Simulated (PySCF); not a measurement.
# Distorted geometries of Cm(OH)3

Cm(OH)3 (octet). PySCF 2.14.0, UKS PBE0, Cm Stuttgart RSC 1997 with ECP60, O def2-SVP, H def2-SVP; non-relativistic Hamiltonian with scalar-relativistic core potentials where named; density fitting; no spin-orbit coupling. Relaxed geometry:

```xyz
7

Cm    0.0000    0.0000   -0.7140
O     1.9645    0.0000   -0.0140
H     2.7028    0.0000    0.5937
O    -0.9822    1.7013   -0.0140
H    -1.3514    2.3407    0.5937
O    -0.9822   -1.7013   -0.0140
H    -1.3514   -2.3407    0.5937
```

Q: Order these distorted geometries by energy above the relaxed one, lowest first.
A.
```xyz
7

Cm   -0.1104   -0.0338   -0.7101
O     1.9321    0.0248    0.1152
H     2.7626    0.0281    0.4773
O    -0.9154    1.5784    0.0413
H    -1.4695    2.3601    0.4881
O    -1.0136   -1.6484    0.0128
H    -1.1859   -2.3091    0.6006
```
B.
```xyz
7

Cm    0.1250    0.0637   -0.6721
O     1.9918   -0.1095   -0.0395
H     2.5877    0.1047    0.5406
O    -0.9463    1.7186   -0.0562
H    -1.3593    2.3476    0.5652
O    -1.0699   -1.7255    0.0963
H    -1.3290   -2.3997    0.5909
```
C.
```xyz
7

Cm   -0.1077   -0.0192   -1.0464
O     1.8764    0.0698    0.3394
H     2.8554    0.0612    0.6003
O    -1.1247    1.6442    0.0799
H    -1.0316    2.2831    0.4832
O    -1.1304   -1.8000    0.0671
H    -1.3375   -2.2392    0.5017
```

A: A (0.89 eV), B (1.08 eV), C (9.77 eV).

Q: Which forces (eV/Å) act in the one that lies 0.89 eV up?

A: 
```
Cm   4.21 -0.38 -1.34
O   -4.34 -0.15 -2.16
H    2.91  0.02  1.41
O   -3.66  5.45  2.65
H    2.12 -2.96 -1.53
O   -0.38  0.85 -1.50
H   -0.85 -2.82  2.48
```
Forces carry noise of the integration grid, about 0.01 to 0.03 eV/Å.

Open shells may have lower solutions than the one found. No other spin state of this charge was computed.

Timing: 3 timed runs behind this (inputs of 7 atoms) took 7.6 to 86 s of wall time each, on 4 threads of Arm Neoverse V2. The hosts were shared with other jobs, which can slow a run.
